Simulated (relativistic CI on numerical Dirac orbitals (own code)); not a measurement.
# Energy levels of Rg XI

Method of calculation: Dirac-Coulomb-Breit CI, KLI orbitals optimised for each configuration, model QED (radiative potential, 1s self-energy scaled to tabulated hydrogen-like ionisation energies up to Z = 110 and extrapolated), unscaled Slater integrals (own radial code, finite nucleus).

CI space (outside the closed core [Xe] 4f14 5d10): 5f¹⁴6s²6p⁶6d, 5f¹⁴6s²6p⁶7s, 5f¹⁴6s²6p⁶6f, 5f¹⁴6s²6p⁶7p, 5f¹⁴6s²6p⁵6d², 5f¹⁴6s²6p⁶6g, 5f¹⁴6s²6p⁶7d, 5f¹⁴6s²6p⁶8s, 5f¹⁴6s²6p⁶5g, 5f¹⁴6s²6p⁵6d6f, 5f¹³6s²6p⁶6d², 5f¹⁴6s²6p⁶8p, 5f¹⁴6s6p⁶6d², 5f¹⁴6s²6p⁵6d7s, 5f¹⁴6s²6p⁶7f, 5f¹³6s²6p⁶6d5g, 5f¹³6s²6p⁶6d7s, 5f¹⁴6s²6p⁶9s, 5f¹⁴6s²6p⁵6d6g, 5f¹⁴6s²6p⁵6d7p, 5f¹⁴6s6p⁶6d6f, 5f¹³6s²6p⁶6d7p. Double excitations out of closed p, d and f shells are left out; levels of such configurations are missing from the list, as are those of other unlisted configurations, and high levels can miss mixing partners.

The lowest level is 5f¹⁴6s²6p⁶6d ²D3/2, with 100 % of that term; Hund's rules for 5f¹⁴6s²6p⁶6d give ²D with J = 3/2, in agreement.

```csv
No.,Configuration,Term,J,E (eV),%,Landé g,Lifetime (s)
1,5f¹⁴6s²6p⁶6d,²D,3/2,0.0000,100,0.798,
2,5f¹⁴6s²6p⁶6d,²D,5/2,4.6132,100,1.200,1.79e-03
3,5f¹⁴6s²6p⁶7s,²S,1/2,19.0317,99,2.001,3.73e-05
4,5f¹⁴6s²6p⁶7p,²P°,1/2,33.0559,98,0.665,5.09e-11
5,5f¹⁴6s²6p⁶7p,²P°,3/2,46.4048,99,1.333,2.19e-11
6,6p⁵6d²(3F),⁴D°,1/2,46.8625,89,0.095,3.06e-09
7,6p⁵6d²(3F),⁴D°,3/2,46.9071,50,1.018,5.81e-09
8,6p⁵6d²(3F),⁴F°,5/2,48.0604,38,1.045,1.67e-09
9,6p⁵6d²(3F),⁴G°,7/2,48.8993,33,1.031,1.99e-09
10,6p⁵6d²(3F),⁴D°,5/2,50.5925,40,1.257,1.62e-09
11,6p⁵6d²(3P),⁴P°,3/2,51.0845,33,1.407,1.80e-09
12,6p⁵6d²(3P),⁴D°,7/2,51.6590,39,1.265,9.88e-10
13,6p⁵6d²(3F),⁴G°,9/2,51.9377,69,1.186,3.19e-03
14,5f¹⁴6s²6p⁶6f,²F°,5/2,52.1777,46,1.070,2.14e-10
15,6p⁵6d²(1D),²D°,3/2,52.5789,40,1.062,5.97e-10
16,6p⁵6d²(3F),²F°,5/2,52.9473,32,1.042,7.09e-10
17,6p⁵6d²(3F),⁴G°,11/2,53.1536,53,1.187,7.19e-02
18,6p⁵6d²(3F),²G°,7/2,53.2287,35,1.074,1.08e-10
19,5f¹⁴6s²6p⁶6f,²F°,7/2,54.2667,40,1.175,1.01e-10
20,6p⁵6d²(3P),⁴P°,1/2,54.2715,31,1.590,1.24e-08
21,6p⁵6d²(1D),²F°,7/2,54.9808,34,1.180,2.02e-09
22,6p⁵6d²(1D),²D°,5/2,55.2399,40,1.228,1.01e-09
23,6p⁵6d²(3P),²D°,3/2,55.6559,36,1.332,4.06e-09
24,6p⁵6d²(3F),²G°,9/2,55.8463,52,1.166,3.45e-03
25,6p⁵6d²(1G),²H°,11/2,56.8529,53,1.175,1.34e-03
26,6p⁵6d²(3P),²D°,5/2,57.3866,53,1.217,2.59e-08
27,6p⁵6d²(1G),²G°,9/2,58.5507,56,1.133,7.15e-04
28,6p⁵6d²(1D),²F°,7/2,58.9709,49,1.224,5.57e-11
29,6p⁵6d²(3P),²D°,3/2,59.0820,47,0.862,8.56e-12
30,6p⁵6d²(1D),²P°,1/2,59.1353,60,1.191,1.11e-10
31,6p⁵6d²(1G),²F°,5/2,61.2951,59,0.858,4.98e-12
32,6p⁵6d²(3P),²P°,1/2,61.5427,62,0.730,8.24e-12
33,6p⁵6d²(1S),²P°,3/2,62.7831,61,1.270,4.40e-10
34,6p⁵6d²(3F),²F°,7/2,63.2312,37,1.115,9.23e-12
35,6p⁵6d²(3F),²D°,5/2,64.9896,54,1.180,6.15e-12
36,6p⁵6d²(1S),²P°,3/2,65.0363,51,1.357,8.68e-12
37,5f¹⁴6s²6p⁶7d,²D,3/2,65.4606,99,0.799,3.08e-11
38,5f¹⁴6s²6p⁵6d7s,⁴P°,1/2,66.0673,90,2.442,8.99e-11
39,5f¹⁴6s²6p⁶7d,²D,5/2,67.3566,99,1.200,5.45e-11
40,5f¹⁴6s²6p⁵6d7s,⁴P°,3/2,67.5469,63,1.531,5.53e-11
41,5f¹⁴6s²6p⁵6d7s,⁴F°,7/2,68.6277,43,1.210,3.18e-09
42,5f¹⁴6s²6p⁵6d7s,⁴D°,5/2,68.6965,32,1.208,6.04e-11
43,5f¹⁴6s²6p⁵6d7s,²P°,1/2,69.3168,69,0.536,6.95e-12
44,5f¹³6d²(1D),²F°,7/2,69.9517,24,1.132,5.84e-09
45,5f¹⁴6s²6p⁵6d7s,²F°,5/2,70.0061,36,1.065,1.59e-11
46,5f¹⁴6s²6p⁵6d7s,²D°,3/2,70.0106,36,1.026,1.56e-11
47,5f¹⁴6s²6p⁵6d7s,⁴D°,5/2,70.2815,18,1.193,2.55e-11
48,5f¹³6d²(3F),⁴P°,3/2,70.3239,25,1.292,5.23e-11
49,5f¹³6d²(3F),²I°,11/2,70.3578,40,0.992,6.29e-04
50,5f¹³6d²(3F),⁴H°,9/2,70.4989,27,1.025,4.54e-04
51,5f¹⁴6s²6p⁶8s,²S,1/2,71.3076,100,2.001,2.86e-11
52,5f¹⁴6s²6p⁵6d7s,⁴F°,9/2,71.5935,93,1.331,3.61e-05
53,5f¹⁴6s²6p⁵6d7s,²D°,5/2,73.2491,51,1.297,2.76e-11
54,5f¹³6d²(3P),⁴F°,7/2,73.5243,27,1.156,8.84e-10
55,5f¹⁴6s²6p⁵6d7s,²F°,7/2,73.9511,45,1.173,5.54e-11
56,5f¹³6d²(3P),⁴F°,9/2,74.1148,64,1.268,1.10e-04
57,5f¹⁴6s²6p⁵6d7s,²D°,3/2,74.1594,26,1.139,2.26e-11
58,5f¹³6d²(3F),⁴P°,1/2,74.2409,36,1.332,6.86e-10
59,5f¹⁴6s²6p⁵6d7s,²F°,7/2,74.2498,44,1.200,1.46e-11
60,5f¹³6d²(3F),⁴I°,13/2,74.4108,65,1.115,3.91e-04
61,5f¹³6d²(3F),⁴P°,5/2,74.5716,30,1.163,1.29e-10
62,5f¹³6d²(3F),⁴S°,3/2,74.7349,18,1.161,4.36e-11
63,5f¹³6d²(3F),⁴H°,11/2,74.7867,52,1.132,3.19e-04
64,5f¹⁴6s²6p⁵6d7s,⁴D°,7/2,74.8093,32,1.150,1.09e-10
65,5f¹⁴6s²6p⁶5g,²G,9/2,75.0870,99,1.111,9.76e-11
66,5f¹⁴6s²6p⁶5g,²G,7/2,75.1551,99,0.888,8.94e-11
67,5f¹³6d²(1G),²P°,1/2,75.3309,49,0.766,1.05e-10
68,5f¹³6d²(3F),⁴I°,9/2,75.3919,26,1.020,2.97e-04
69,5f¹³6d²(1G),²K°,15/2,75.4061,66,1.111,6.23e-04
70,5f¹³6d²(1D),²D°,5/2,75.5132,46,1.068,1.26e-10
```

Energies count from the lowest computed level; ° marks odd parity; lifetimes are radiative, by E1, M1, E2, M2, E3 decay to levels of this space only. Percentages are summed over parent terms; the parents shown are those of the largest component, closed shells are left out there.

The mean weight of the leading LS term, summed over parents, in these 70 levels is 53 %, and that of the leading jj configuration (from the same eigenvectors) 82 %, so jj coupling describes them better and the LS labels are nominal.

At this charge transitions that keep the count of f electrons are usually good to a few per cent. Terms inside the open d or f shell come out 10 to 20 % too wide with unscaled integrals. Levels and lines within the n = 5 or 6 shells can be off by up to 10 % or somewhat more, and those that change n by about 2 %, since core polarisation is missing. Levels that differ in their count of f electrons can be misplaced by several ten thousand cm⁻¹, since the correlation energy of f electrons is missing or only estimated; rates across such gaps can be off by orders of magnitude.

LS names give the leading component of a level, which can be under half, so a name can repeat, a term be missing and a line seem to break the LS rules.

Cost: the calculation behind this took 5 s (wall time) on one thread of AMD EPYC 7R43 (Zen 3). The host was shared with other jobs.
